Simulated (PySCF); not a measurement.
4-fluoro-2,3-dihydrofuran (C₄H₅FO), SMILES FC1=COCC1. Heavy atoms are numbered as in [F:1][C:2]1=[CH:3][O:4][CH2:5][CH2:6]1. Hydrogens are named by the atom that carries them.

Geometry optimised at PBE-D3(BJ)/def2-SVP. The geometry has at least one imaginary mode, so it is a saddle point at that level. Other conformers were not sampled.

Calculation: PySCF with ωB97X/def2-TZVP.

Atomic charges (e), one atom of each kind:

```
atom        IAO  meta-Löwdin
--------  -----  -----------
F1        -0.27        -0.27
C2         0.22         0.21
C3 (CH)    0.00         0.03
O4        -0.37        -0.36
C5 (CH2)  -0.04         0.01
C6 (CH2)  -0.29        -0.23
H on C3    0.17         0.14
H on C5    0.15         0.12
H on C6    0.14         0.12
```

### Question
Give the Mayer and Wiberg (Löwdin basis) orders of the bonds. (Estimate from the structure and the level; the computed values follow.)

### Answer

| bond | Mayer | Wiberg |
|---|---|---|
| F1–C2 | 1.04 | 1.73 |
| C2–C3 | 1.82 | 1.92 |
| C3–O4 | 1.05 | 1.57 |
| O4–C5 | 0.93 | 1.34 |
| C2–C6 | 1.01 | 1.18 |
| C5–C6 | 0.99 | 1.18 |
